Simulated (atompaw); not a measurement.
Pseudopotential generation for magnesium (Mg): PAW (atompaw), PBE, scalar-relativistic.

Mg, PAW, made with atompaw 4.2.0.5 (PBE, scalar-relativistic). Core [He], reference 2s2 2p6 3s1 3p0 (charge +1). Waves: 2s (bound): rc 1.10 bohr; 3s (bound): rc 1.20 bohr; 2p (bound): rc 1.00 bohr; 3p (bound, empty): rc 1.15 bohr. Local part: ultrasoft scheme with l = 2 at -0.5 Ry, radius 1.10 bohr. Core correction: smooth core density matched at 0.95 bohr. Augmentation charge: sinc compensation charge, radius 1.00 bohr; PAW radius 1.20 bohr; waves and projectors: custom rrkj vanderbiltortho.

Does this generation succeed?

No. atompaw 4.2.0.5 stopped with "atompaw: The overlap operator has at least one negative eigenvalue!": the overlap operator built from these waves and projectors is not positive definite.

The atompaw run behind this lasted 0.72 s of wall time on one thread (processor not recorded).
